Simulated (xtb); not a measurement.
Relaxation of B2(CH3)4 (start arrangement: trans-bent). Method: GFN2-xTB (xtb).

```bash
xtb start.xyz --gfn 2 --chrg 0 --uhf 0 --ohess vtight --cycles 600 --iterations 500
```

```xyz
18

B     -0.259580    -0.550245    -0.579179
B      0.259580     0.550245     0.579179
C     -1.540891    -1.354972    -0.052571
H     -2.129235    -1.699999    -0.903010
H     -1.214980    -2.214502     0.535284
H     -2.152533    -0.699499     0.569247
C      0.768509    -1.773972    -0.689545
H      0.705288    -2.214274    -1.684821
H      1.783702    -1.413661    -0.516437
H      0.517830    -2.528891     0.057344
C     -0.768509     1.773972     0.689545
H     -0.705288     2.214274     1.684821
H     -0.517830     2.528891    -0.057344
H     -1.783702     1.413661     0.516437
C      1.540891     1.354972     0.052571
H      2.129235     1.699999     0.903010
H      2.152533     0.699499    -0.569247
H      1.214980     2.214502    -0.535284
```

Output:

```
   -------------------------------------------------
          |                Calculation Setup                |
           -------------------------------------------------

          program call               : xtb start.xyz --gfn 2 --chrg 0 --uhf 0 --ohess vtight --cycles 600 --iterations 500
          coordinate file            : start.xyz


           -------------------------------------------------
          |                 G F N 2 - x T B                 |
           -------------------------------------------------

        Reference                      10.1021/acs.jctc.8b01176
      * Hamiltonian:
        H0-scaling (s, p, d)           1.850000    2.230000    2.230000
        zeta-weighting                 0.500000
      * Dispersion:
        s8                             2.700000
        a1                             0.520000
        a2                             5.000000
        s9                             5.000000
      * Repulsion:
        kExp                           1.500000    1.000000
        rExp                           1.000000
      * Coulomb:
        alpha                          2.000000
        third order                    shell-resolved
        anisotropic                    true
        a3                             3.000000
        a5                             4.000000
        cn-shift                       1.200000
        cn-exp                         4.000000
        max-rad                        5.000000


          ...................................................
          :                      SETUP                      :
          :.................................................:
          :  # basis functions                  36          :
          :  # atomic orbitals                  36          :
          :  # shells                           24          :
          :  # electrons                        34          :
          :  max. iterations                   500          :
          :  Hamiltonian                  GFN2-xTB          :
          :  restarted?                      false          :
          :  GBSA solvation                  false          :
          :  PC potential                    false          :
          :  electronic temp.          300.0000000     K    :
          :  accuracy                    1.0000000          :
          :  -> integral cutoff          0.2500000E+02      :
          :  -> integral neglect         0.1000000E-07      :
          :  -> SCF convergence          0.1000000E-05 Eh   :
          :  -> wf. convergence          0.1000000E-03 e    :
          :  Broyden damping             0.4000000          :
          :  net charge                          0          :
          :  unpaired electrons                  0          :
          ...................................................

 iter      E             dE          RMSdq      gap      omega  full diag
   1    -16.9154532 -0.169155E+02  0.662E+00    1.84       0.0  T
   2    -17.1789918 -0.263539E+00  0.516E+00    1.14       1.0  T
   3    -17.2117298 -0.327379E-01  0.258E+00    1.57       1.0  T
   4    -17.2132516 -0.152184E-02  0.107E+00    1.21       1.0  T
   5    -17.2337372 -0.204856E-01  0.331E-01    1.45       1.0  T
   6    -17.2341289 -0.391723E-03  0.131E-01    1.41       1.0  T
   7    -17.2343322 -0.203235E-03  0.191E-02    1.43       1.2  T
   8    -17.2343348 -0.258020E-05  0.515E-03    1.43       4.6  T
   9    -17.2343350 -0.188468E-06  0.173E-03    1.43      13.6  T
  10    -17.2343350 -0.335712E-07  0.151E-04    1.43     155.9  T
  11    -17.2343350 -0.357744E-09  0.661E-05    1.43     356.7  T

   *** convergence criteria satisfied after 11 iterations ***

         #    Occupation            Energy/Eh            Energy/eV
      -------------------------------------------------------------
         1        2.0000           -0.5690735             -15.4853
       ...           ...                  ...                  ...
        11        2.0000           -0.4371827             -11.8963
        12        2.0000           -0.4358625             -11.8604
        13        2.0000           -0.4308322             -11.7235
        14        2.0000           -0.4210419             -11.4571
        15        2.0000           -0.3869336             -10.5290
        16        2.0000           -0.3633541              -9.8874
        17        2.0000           -0.3469194              -9.4402 (HOMO)
        18                         -0.2944753              -8.0131 (LUMO)
        19                         -0.2105547              -5.7295
        20                          0.0848048               2.3077
        21                          0.1414673               3.8495
        22                          0.1448898               3.9427
       ...                                ...                  ...
        36                          0.4873472              13.2614
[...]
     1   5 B        7   6 C                                       1.5808956
     7   6 C        8   1 H                                       1.0917505
     7   6 C        9   1 H                                       1.0885703
     7   6 C       10   1 H                                       1.0882840 (min)
     2   5 B       11   6 C                                       1.5809191
    11   6 C       12   1 H                                       1.0918409
    11   6 C       13   1 H                                       1.0883328
    11   6 C       14   1 H                                       1.0885917
     2   5 B       15   6 C                                       1.5809191 (max)
    15   6 C       16   1 H                                       1.0918409
    15   6 C       17   1 H                                       1.0885917
    15   6 C       18   1 H                                       1.0883329

 * 2 distinct bonds (by element types)

   Z      Z             #   av. dist./Å        max./Å        min./Å
   1 H    6 C          12     1.0895617     1.0918409     1.0882840
   5 B    6 C           4     1.5809074     1.5809191     1.5808956

           -------------------------------------------------
          |               Frequency Printout                |
           -------------------------------------------------
 projected vibrational frequencies (cm⁻¹)
eigval :       -0.00    -0.00    -0.00     0.00     0.00     0.00
eigval :      -81.12   -41.99    42.21    72.08    87.22   148.28
eigval :      185.85   262.24   329.03   352.12   404.16   545.84
eigval :      628.27   656.81   770.75   835.28   843.78   871.89
eigval :      876.99   878.61  1066.25  1098.01  1136.15  1156.54
Molecule has the following symmetry elements: (i) (C2) (sigma)
It seems to be the C2h point group
eigval :     1376.14  1378.60  1385.61  1388.09  1478.49  1484.27
eigval :     1484.43  1486.89  1491.03  1499.34  1501.14  1511.53
eigval :     2979.79  2980.90  2982.35  2983.80  3013.96  3016.18
eigval :     3018.59  3020.72  3022.99  3023.37  3024.41  3024.95
 reduced masses (amu)
   1:  9.45   2:  9.37   3:  9.58   4:  9.23   5:  9.06   6: 10.04   7:  8.02   8:  1.43
   9:  2.05  10:  1.25  11:  1.38  12:  8.33  13:  7.43  14:  8.09  15:  8.91  16:  7.35
  17:  6.74  18:  9.38  19:  2.52  20:  2.73  21:  6.25  22:  5.74  23:  5.93  24:  5.74
  25:  3.28  26:  3.81  27:  7.25  28: 10.17  29: 10.02  30:  9.13  31:  2.97  32:  2.90
  33:  2.86  34:  2.87  35:  1.59  36:  1.58  37:  1.58  38:  1.55  39:  1.84  40:  1.78
  41:  1.80  42:  1.71  43:  1.84  44:  1.83  45:  1.82  46:  1.80  47:  1.96  48:  1.93
  49:  1.89  50:  1.93  51:  1.39  52:  1.37  53:  1.39  54:  1.43
 IR intensities (km·mol⁻¹)
   1:  0.00   2:  0.00   3:  0.00   4:  0.00   5:  0.00   6:  0.00   7:  0.03   8:  0.00
   9:  0.70  10:  8.71  11:  0.11  12:  0.02  13:  0.07  14:  0.00  15:  0.00  16:  0.34
  17:  0.00  18:  0.00  19:  1.51  20:  0.00  21: 83.79  22:104.42  23:  0.10  24:  0.00
  25:  1.11  26:  0.00  27:153.23  28:299.46  29:  0.00  30:  0.00  31:  0.02  32: 75.46
  33: 18.40  34:  0.01  35:  2.42  36:  0.00  37:  0.00  38:  6.23  39:  0.00  40:  3.39
  41:  9.41  42:  0.00  43:  0.37  44:  0.08  45:  9.07  46: 86.99  47:  0.09  48: 12.45
  49:133.52  50:  0.34  51: 47.43  52: 14.38  53: 21.71  54:109.82
 Raman intensities (Ä⁴*amu⁻¹)
   1:  0.00   2:  0.00   3:  0.00   4:  0.00   5:  0.00   6:  0.00   7:  0.00   8:  0.00
   9:  0.00  10:  0.00  11:  0.00  12:  0.00  13:  0.00  14:  0.00  15:  0.00  16:  0.00
  17:  0.00  18:  0.00  19:  0.00  20:  0.00  21:  0.00  22:  0.00  23:  0.00  24:  0.00
  25:  0.00  26:  0.00  27:  0.00  28:  0.00  29:  0.00  30:  0.00  31:  0.00  32:  0.00
  33:  0.00  34:  0.00  35:  0.00  36:  0.00  37:  0.00  38:  0.00  39:  0.00  40:  0.00
  41:  0.00  42:  0.00  43:  0.00  44:  0.00  45:  0.00  46:  0.00  47:  0.00  48:  0.00
  49:  0.00  50:  0.00  51:  0.00  52:  0.00  53:  0.00  54:  0.00
 output can be read by thermo (or use thermo option).
 writing <g98.out> molden fake output.
 recommended (thermochemical) frequency scaling factor: 1.0
           -------------------------------------------------
          |             Thermodynamic Functions             |
           -------------------------------------------------

c2h symmetry found (for desy threshold:  0.10E+00) used in thermo

          ...................................................
          :                      SETUP                      :
          :.................................................:
          :  # frequencies                          46      :
          :  # imaginary freq.                       2      :
          :  linear?                             false      :
          :  only rotor calc.                    false      :
          :  symmetry                              c2h      :
          :  rotational number                       2      :
          :  scaling factor                  1.0000000      :
          :  rotor cutoff                   50.0000000 cm⁻¹ :
          :  imag. cutoff                  -20.0000000 cm⁻¹ :
          :.................................................:

    mode    ω/cm⁻¹     T·S(HO)/kcal·mol⁻¹    T·S(FR)/kcal·mol⁻¹   T·S(vib)
   ------------------------------------------------------------------------
       1     42.21    -1.53624 ( 33.68%)    -1.10619 ( 66.32%)    -1.25104
       2     72.08    -1.22114 ( 81.20%)    -0.94788 ( 18.80%)    -1.16976
       3     87.22    -1.10956 ( 90.25%)    -0.89146 (  9.75%)    -1.08830
       4    148.28    -0.80327 ( 98.72%)    -0.73436 (  1.28%)    -0.80239
       5    185.85    -0.67645 ( 99.48%)    -0.66748 (  0.52%)    -0.67640
       6    262.24    -0.49100 ( 99.87%)    -0.56552 (  0.13%)    -0.49110
   ------------------------------------------------------------------------

   temp. (K)  partition function   enthalpy   heat capacity  entropy
                                   cal/mol     cal/K/mol   cal/K/mol   J/K/mol
 298.15  VIB   599.                 3881.481     23.771     24.526
         ROT  0.112E+06              888.752      2.981     26.078
         INT  0.669E+08             4770.234     26.752     50.604
         TR   0.715E+27             1481.254      4.968     39.100
         TOT                        6251.4876    31.7203    89.7044   375.3232

       T/K    H(0)-H(T)+PV         H(T)/Eh          T*S/Eh         G(T)/Eh
   ------------------------------------------------------------------------
    298.15    0.996238E-02    0.162157E+00    0.426215E-01    0.119536E+00
   ------------------------------------------------------------------------

         :::::::::::::::::::::::::::::::::::::::::::::::::::::
         ::                  THERMODYNAMIC                  ::
         :::::::::::::::::::::::::::::::::::::::::::::::::::::
         :: total free energy         -16.974143325128 Eh   ::
         ::.................................................::
         :: total energy              -17.093679313104 Eh   ::
         :: zero point energy           0.152195066891 Eh   ::
         :: G(RRHO) w/o ZPVE           -0.032659078915 Eh   ::
         :: G(RRHO) contrib.            0.119535987975 Eh   ::
         :::::::::::::::::::::::::::::::::::::::::::::::::::::
imag cut-off (cm-1) :    5.00
 found            2  significant imaginary frequencies
 writing imag mode distorted coords to xtbhess.xyz
 for further optimization.

optimized geometry written to: xtbopt.xyz


           -------------------------------------------------
          | TOTAL ENERGY              -17.093679313104 Eh   |
          | TOTAL ENTHALPY            -16.931521866550 Eh   |
          | TOTAL FREE ENERGY         -16.974143325128 Eh   |
          | GRADIENT NORM               0.000089263509 Eh/α |
          | HOMO-LUMO GAP               2.418276784519 eV   |
           -------------------------------------------------
```

Outcome: the network of the start is kept, and the end is three-dimensional, 17 bonds (2 B with 3 neighbours, 4 C with 4 neighbours); saddle of order 2, 81i, 42i cm⁻¹. The symmetry of the start probably held the run here. Following the imaginary modes down leads 5.93 kcal/mol lower, to a minimum (network as at the start; three-dimensional, 17 bonds (2 B with 3 neighbours, 4 C with 4 neighbours) CB(C)B(C)C; D2). Bonds are judged by distance (1.2 times the sum of covalent radii, 1.32 for bridging hydrogen, 1.5 where pieces are held stiffly; atoms across a flat four-ring of two O, N, S or halogen bridges, and doubly bridged s-block atoms, are not joined).
